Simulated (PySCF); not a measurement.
Cost of excited-state runs on `C=[C][C@@H]1C[S@](=O)[C@H]1C`, C6H9OS, doublet

Bonds (- single, = double, # triple, : aromatic): C1=C2, C2-C3, C3-C4, C4-S5, S5=O6, S5-C7, C7-C8, C7-C3. C1 carries H9, H10; C3 carries H11; C4 carries H12, H13; C7 carries H14; C8 carries H15, H16, H17. Stereochemistry as in C=[C][C@@H]1C[S@](=O)[C@H]1C. H12 is cis to C2 on the ring; H9 is cis to C4; H13 is trans to C2 on the ring; H10 is trans to C4.

PySCF with density fitting, on 1 thread of an Intel Xeon, shared host. Command: `OMP_NUM_THREADS=1 python excited_run.py task.json out`

Task: How long does this run take, and how much memory?
- open-shell absorption, BHandHLYP/def2-SVP; 10 states; Tamm-Dancoff; writes grids

Result: 
```csv
run,level,basis functions,wall time,peak memory (GiB)
open-shell absorption,BHandHLYP/def2-SVP,161,3.2 min,0.62
```
Times from a shared host are rough.
